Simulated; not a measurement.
Question: The mean radii <r> (bohr) of the occupied orbitals of an atom or ion are listed with their occupations. Method: scalar-relativistic Kohn-Sham, exchange-only LDA, spin-polarised, spherical densities, point nucleus; computed with a radial shooting solver on a logarithmic mesh with Libxc functionals.

orbital  occ.      <r>
1s up       1  0.01524
1s down     1  0.01524
2s up       1  0.06215
2s down     1  0.06219
2p up       1  0.05620

Name the element and its charge. Open shells, if any, are filled with parallel spins first.

Answer: Z = 85, astatine, charge +80: At80+ in [He] 2s2 2p1. The 1s radius gives Z: for a bare nucleus <r> = (2 gamma + 1)/(2Z) with gamma = sqrt(1 - (Z/c)^2), 0.01511 bohr for Z = 85, and screening makes it slightly larger (0.01524 here). The occupations add up to 5, and the charge is Z minus that.

Cost: the run behind this needed 0.07 s on one thread (processor not recorded).
